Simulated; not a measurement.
## Nudged elastic band run: C2H5BS2

input.yaml

```yaml
crystal:
  periodic: [false, false, false]
  atoms:
    - { symbol: S, position_ang: [0.611733, 0.606577, 2.073918] }
    - { symbol: C, position_ang: [0.871226, 0.496764, 0.273564] }
    - { symbol: C, position_ang: [0.107668, -0.655651, -0.329682] }
    - { symbol: B, position_ang: [-1.272997, -0.513322, -0.993772] }
    - { symbol: S, position_ang: [-0.038569, -0.69333, -2.213913] }
    - { symbol: H, position_ang: [-0.710112, 0.883753, 2.023618] }
    - { symbol: H, position_ang: [0.612117, 1.451007, -0.20874] }
    - { symbol: H, position_ang: [1.958902, 0.360287, 0.162124] }
    - { symbol: H, position_ang: [0.395178, -1.631142, 0.085231] }
    - { symbol: H, position_ang: [-2.452045, -0.356043, -0.869347] }
magnetization:
  spin_polarized: true
basis:
  gaussian: { orbitals: def2-SVP }
hamiltonian:
  xc: pbe0
neb:
  order_check: false
  images: 9
  f_tol: 0.05
  max_iterations: 45
  final_atoms:
    - { symbol: S, position_ang: [0.31666255, 1.00766171, 2.20475158] }
    - { symbol: C, position_ang: [0.8883573, 0.49488722, 0.55445076] }
    - { symbol: C, position_ang: [-0.17218666, -0.18243809, -0.21436562] }
    - { symbol: B, position_ang: [-1.38823992, -0.75811435, -0.54524486] }
    - { symbol: S, position_ang: [-0.0435917, -0.62007955, -1.98883353] }
    - { symbol: H, position_ang: [-0.64591089, 1.84762144, 1.76641721] }
    - { symbol: H, position_ang: [1.2986698, 1.36157381, 0.0097357] }
    - { symbol: H, position_ang: [1.73882643, -0.18045934, 0.75597727] }
    - { symbol: H, position_ang: [0.59087736, -1.83994975, -1.99474719] }
    - { symbol: H, position_ang: [-2.50036325, -1.1818031, -0.54514032] }
  initial_path:
    images:
      - { positions_ang: [[0.611733, 0.606577, 2.073918], [0.871226, 0.496764, 0.273564], [0.107668, -0.655651, -0.329682], [-1.272997, -0.513322, -0.993772], [-0.038569, -0.69333, -2.213913], [-0.710112, 0.883753, 2.023618], [0.612117, 1.451007, -0.20874], [1.958902, 0.360287, 0.162124], [0.395178, -1.631142, 0.085231], [-2.452045, -0.356043, -0.869347]] }
      - { positions_ang: [[0.57877862, 0.62766392, 2.08492873], [0.86261187, 0.49350005, 0.29137545], [0.08222182, -0.65889128, -0.30831688], [-1.28225238, -0.46497917, -0.95289261], [-0.00034743, -0.71868836, -2.15970878], [-0.74340564, 0.96153196, 1.97851743], [0.63062553, 1.44639262, -0.20704772], [1.95690819, 0.33471847, 0.19026851], [0.46691, -1.69907914, -0.11351914], [-2.46894958, -0.37326907, -0.800604]] }
      - { positions_ang: [[0.54582424, 0.64875084, 2.09593946], [0.85399774, 0.49023609, 0.30918691], [0.05677563, -0.66213156, -0.28695177], [-1.29150776, -0.41663634, -0.91201322], [0.03787413, -0.74404672, -2.10550455], [-0.77669927, 1.03931092, 1.93341686], [0.64913407, 1.44177825, -0.20535543], [1.95491438, 0.30914994, 0.21841302], [0.53864199, -1.76701628, -0.31226928], [-2.48585416, -0.39049513, -0.731861]] }
      - { positions_ang: [[0.51286986, 0.66983776, 2.1069502], [0.84538361, 0.48697214, 0.32699836], [0.03132945, -0.66537183, -0.26558665], [-1.30076314, -0.36829352, -0.87113384], [0.0760957, -0.76940509, -2.05130033], [-0.80999291, 1.11708987, 1.88831629], [0.6676426, 1.43716387, -0.20366315], [1.95292058, 0.28358141, 0.24655753], [0.61037399, -1.83495342, -0.51101942], [-2.50275873, -0.4077212, -0.66311799]] }
      - { positions_ang: [[0.47991548, 0.69092468, 2.11796093], [0.83676948, 0.48370818, 0.34480982], [0.00588327, -0.66861211, -0.24422153], [-1.31001852, -0.31995069, -0.83025445], [0.11431726, -0.79476345, -1.9970961], [-0.84328655, 1.19486883, 1.84321572], [0.68615113, 1.43254949, -0.20197087], [1.95092677, 0.25801288, 0.27470204], [0.68210599, -1.90289055, -0.70976957], [-2.51966331, -0.42494726, -0.59437499]] }
      - { positions_ang: [[0.4469611, 0.7120116, 2.12897166], [0.82815535, 0.48044423, 0.36262127], [-0.01956291, -0.67185239, -0.22285642], [-1.3192739, -0.27160786, -0.78937506], [0.15253883, -0.82012181, -1.94289188], [-0.87658019, 1.27264779, 1.79811515], [0.70465967, 1.42793511, -0.20027858], [1.94893296, 0.23244435, 0.30284655], [0.75383798, -1.97082769, -0.90851971], [-2.53656789, -0.44217333, -0.52563199]] }
      - { positions_ang: [[0.42090139, 0.77114162, 2.14412764], [0.84019574, 0.48333283, 0.40098717], [-0.05008766, -0.57396953, -0.22115826], [-1.3330671, -0.36890916, -0.74054902], [0.11331272, -0.78011336, -1.95208021], [-0.83044633, 1.38764252, 1.79177556], [0.82346169, 1.41466285, -0.15827573], [1.90691166, 0.14986361, 0.3934727], [0.72124586, -1.9446521, -1.1257652], [-2.52932696, -0.59009928, -0.52953366]] }
      - { positions_ang: [[0.39484168, 0.83027164, 2.15928363], [0.85223613, 0.48622142, 0.43935307], [-0.08061241, -0.47608667, -0.2194601], [-1.3468603, -0.46621046, -0.69172298], [0.07408661, -0.74010491, -1.96126854], [-0.78431247, 1.50263725, 1.78543597], [0.94226372, 1.40139059, -0.11627287], [1.86489035, 0.06728287, 0.48409884], [0.68865373, -1.91847652, -1.3430107], [-2.52208604, -0.73802524, -0.53343532]] }
      - { positions_ang: [[0.36878197, 0.88940166, 2.17443961], [0.86427652, 0.48911002, 0.47771896], [-0.11113716, -0.37820381, -0.21776194], [-1.36065351, -0.56351175, -0.64289694], [0.03486051, -0.70009645, -1.97045687], [-0.73817861, 1.61763198, 1.77909639], [1.06106575, 1.38811833, -0.07427001], [1.82286904, -0.01529786, 0.57472498], [0.65606161, -1.89230093, -1.5602562], [-2.51484511, -0.88595119, -0.53733699]] }
      - { positions_ang: [[0.34272226, 0.94853169, 2.18959559], [0.87631691, 0.49199862, 0.51608486], [-0.14166191, -0.28032095, -0.21606378], [-1.37444671, -0.66081305, -0.5940709], [-0.0043656, -0.660088, -1.9796452], [-0.69204475, 1.73262671, 1.7727568], [1.17986777, 1.37484607, -0.03226715], [1.78084774, -0.0978786, 0.66535113], [0.62346948, -1.86612534, -1.7775017], [-2.50760418, -1.03387715, -0.54123865]] }
      - { positions_ang: [[0.31666255, 1.00766171, 2.20475158], [0.8883573, 0.49488722, 0.55445076], [-0.17218666, -0.18243809, -0.21436562], [-1.38823992, -0.75811435, -0.54524486], [-0.0435917, -0.62007955, -1.98883353], [-0.64591089, 1.84762144, 1.76641721], [1.2986698, 1.36157381, 0.0097357], [1.73882643, -0.18045934, 0.75597727], [0.59087736, -1.83994975, -1.99474719], [-2.50036325, -1.1818031, -0.54514032]] }
```

Command:

```bash
$ dft run input.yaml --threads 2 --pin off --max-ram 3072MiB --backend cpu --events-out ev --progress --plain --runs-dir out
```

Output, in part (warnings, iteration lines, the closing report on the highest movable image, with atoms numbered from 0):

```
NEB end point (image 0): max|allowed force component| = 1.590e-2 eV/Å (the criterion of neb.relax_end_points is 1.000e-2)
NEB end point (image 10): max|allowed force component| = 1.439e-2 eV/Å (the criterion of neb.relax_end_points is 1.000e-2)
NEB iter   1: max|band force component| = 4.203e0 eV/Å  barrier→ = 5.6500 eV  barrier← = 4.1954 eV  Δτ_max = 0.2000 Å  (651 SCF iters)
NEB iter   2: max|band force component| = 2.567e0 eV/Å  barrier→ = 3.8809 eV  barrier← = 2.4264 eV  Δτ_max = 0.2000 Å  (422 SCF iters)
NEB iter   3: max|band force component| = 2.714e0 eV/Å  barrier→ = 3.1869 eV  barrier← = 1.7323 eV  Δτ_max = 0.1000 Å  (302 SCF iters)
NEB iter   4: max|band force component| = 1.603e0 eV/Å  barrier→ = 2.8913 eV  barrier← = 1.4367 eV  Δτ_max = 0.1010 Å  (302 SCF iters)
NEB iter   5: max|band force component| = 1.009e0 eV/Å  barrier→ = 2.8474 eV  barrier← = 1.3928 eV  Δτ_max = 0.1026 Å  (298 SCF iters)
NEB iter   6: max|band force component| = 6.869e-1 eV/Å  barrier→ = 2.8312 eV  barrier← = 1.3766 eV  Δτ_max = 0.1027 Å  (296 SCF iters)
NEB iter   7: max|band force component| = 7.097e-1 eV/Å  barrier→ = 2.8165 eV  barrier← = 1.3620 eV  Δτ_max = 0.0503 Å  (299 SCF iters)
NEB iter   8: max|band force component| = 5.558e-1 eV/Å  barrier→ = 2.8050 eV  barrier← = 1.3504 eV  Δτ_max = 0.0505 Å  (294 SCF iters)
NEB iter   9: max|band force component| = 3.087e-1 eV/Å  barrier→ = 2.7953 eV  barrier← = 1.3408 eV  CI = image 5  Δτ_max = 0.1007 Å  (299 SCF iters)
NEB iter  10: max|band force component| = 3.219e-1 eV/Å  barrier→ = 2.7731 eV  barrier← = 1.3186 eV  CI = image 5  Δτ_max = 0.1005 Å  (300 SCF iters)
NEB iter  11: max|band force component| = 2.439e-1 eV/Å  barrier→ = 2.7554 eV  barrier← = 1.3009 eV  CI = image 5  Δτ_max = 0.1005 Å  (307 SCF iters)
NEB iter  12: max|band force component| = 2.748e-1 eV/Å  barrier→ = 2.7461 eV  barrier← = 1.2916 eV  CI = image 5  Δτ_max = 0.0500 Å  (315 SCF iters)
NEB iter  13: max|band force component| = 1.982e-1 eV/Å  barrier→ = 2.7420 eV  barrier← = 1.2874 eV  CI = image 5  Δτ_max = 0.0503 Å  (305 SCF iters)
NEB iter  14: max|band force component| = 2.518e-1 eV/Å  barrier→ = 2.7409 eV  barrier← = 1.2864 eV  CI = image 5  Δτ_max = 0.0502 Å  (296 SCF iters)
NEB iter  15: max|band force component| = 2.416e-1 eV/Å  barrier→ = 2.7401 eV  barrier← = 1.2855 eV  CI = image 5  Δτ_max = 0.0501 Å  (302 SCF iters)
NEB iter  16: max|band force component| = 3.197e-1 eV/Å  barrier→ = 2.7398 eV  barrier← = 1.2853 eV  CI = image 5  Δτ_max = 0.0503 Å  (297 SCF iters)
NEB iter  17: max|band force component| = 3.456e-1 eV/Å  barrier→ = 2.7398 eV  barrier← = 1.2852 eV  CI = image 5  Δτ_max = 0.1002 Å  (276 SCF iters)
NEB iter  18: max|band force component| = 6.777e-1 eV/Å  barrier→ = 2.7398 eV  barrier← = 1.2852 eV  CI = image 5  Δτ_max = 0.1005 Å  (264 SCF iters)
NEB iter  19: max|band force component| = 5.976e-1 eV/Å  barrier→ = 2.7398 eV  barrier← = 1.2852 eV  CI = image 5  Δτ_max = 0.1026 Å  (259 SCF iters)
NEB iter  20: max|band force component| = 5.668e-1 eV/Å  barrier→ = 2.7398 eV  barrier← = 1.2852 eV  CI = image 5  Δτ_max = 0.1004 Å  (259 SCF iters)
NEB iter  21: max|band force component| = 8.204e-1 eV/Å  barrier→ = 2.7398 eV  barrier← = 1.2852 eV  CI = image 5  Δτ_max = 0.0503 Å  (254 SCF iters)
NEB iter  22: max|band force component| = 4.670e-1 eV/Å  barrier→ = 2.7398 eV  barrier← = 1.2852 eV  CI = image 5  Δτ_max = 0.1018 Å  (251 SCF iters)
NEB iter  23: max|band force component| = 6.040e-1 eV/Å  barrier→ = 2.7398 eV  barrier← = 1.2852 eV  CI = image 5  Δτ_max = 0.0501 Å  (252 SCF iters)
NEB iter  24: max|band force component| = 4.310e-1 eV/Å  barrier→ = 2.7398 eV  barrier← = 1.2852 eV  CI = image 5  Δτ_max = 0.0499 Å  (254 SCF iters)
NEB iter  25: max|band force component| = 2.107e-1 eV/Å  barrier→ = 2.7398 eV  barrier← = 1.2852 eV  CI = image 5  Δτ_max = 0.0500 Å  (251 SCF iters)
NEB iter  26: max|band force component| = 1.292e-1 eV/Å  barrier→ = 2.7398 eV  barrier← = 1.2852 eV  CI = image 5  Δτ_max = 0.0502 Å  (247 SCF iters)
NEB iter  27: max|band force component| = 1.037e-1 eV/Å  barrier→ = 2.7398 eV  barrier← = 1.2852 eV  CI = image 5  Δτ_max = 0.0500 Å  (241 SCF iters)
NEB iter  28: max|band force component| = 1.307e-1 eV/Å  barrier→ = 2.7398 eV  barrier← = 1.2852 eV  CI = image 5  Δτ_max = 0.0250 Å  (246 SCF iters)
NEB iter  29: max|band force component| = 4.144e-2 eV/Å  barrier→ = 2.7398 eV  barrier← = 1.2852 eV  CI = image 5  Δτ_max = 0.0000 Å  (548 SCF iters)
Total energy: -24479.61641112 eV, -899.6093102287 hartree
Atom 0 at     0.256079     0.734718     2.091828 Å, force    -0.000093     0.000006     0.000080 eV/Å
Atom 1 at     0.943562     0.490237     0.415673 Å, force     0.000019     0.000022    -0.000106 eV/Å
Atom 2 at     0.083021    -0.645926     0.028376 Å, force     0.000234    -0.000099     0.000126 eV/Å
Atom 3 at    -1.200463    -0.630714    -0.701761 Å, force    -0.000025    -0.000001    -0.000335 eV/Å
Atom 4 at    -0.303532    -1.145487    -2.211258 Å, force    -0.000210     0.000042     0.000027 eV/Å
Atom 5 at    -0.890495     1.330622     1.697707 Å, force    -0.000009    -0.000004     0.000031 eV/Å
Atom 6 at     0.886414     1.419244    -0.175402 Å, force     0.000016     0.000001     0.000011 eV/Å
Atom 7 at     2.000329     0.231019     0.584610 Å, force     0.000004    -0.000002    -0.000045 eV/Å
Atom 8 at     0.662487    -1.490620    -1.167858 Å, force     0.000068     0.000012     0.000162 eV/Å
Atom 9 at    -2.354302    -0.344192    -0.558914 Å, force    -0.000004     0.000022     0.000048 eV/Å
Dipole moment:     0.062754     0.391456     0.051257 e Å
```

The run converged. The profile has 2 maxima (images 5, 9) with wells between them (image 7): this band takes more than one step, which may be the mechanism or a detour left from its start path. A vibrational analysis at the climbing image gives one clearly imaginary mode, 1009i cm⁻¹: a first-order saddle point. The orbitals stay closed-shell, which can raise the energy where a bond breaks towards radicals; this wasn't checked here.

Final band (atoms are numbered from 1 in the order of the input):

```
image  path coordinate (Å)  energy (kJ/mol)  C3–H9 (Å)  S5–H9 (Å)
    0                 0.00              0.0       1.10       2.52
    1                 0.48              1.5       1.10       2.52
    2                 0.95              7.3       1.10       2.48
    3                 1.43             49.5       1.08       2.28
    4                 1.90            154.5       1.15       1.91
    5                 2.38            264.4       1.57       1.46
    6                 3.15            193.4       2.30       1.36
    7                 3.93            161.1       2.69       1.35
    8                 4.70            178.2       2.83       1.35
    9                 5.47            187.7       2.62       1.35
   10                 6.25            140.3       2.55       1.38
```

Run time: 32 min on 2 threads of Arm Neoverse N1 (shared host), peak memory 0.39 GiB.
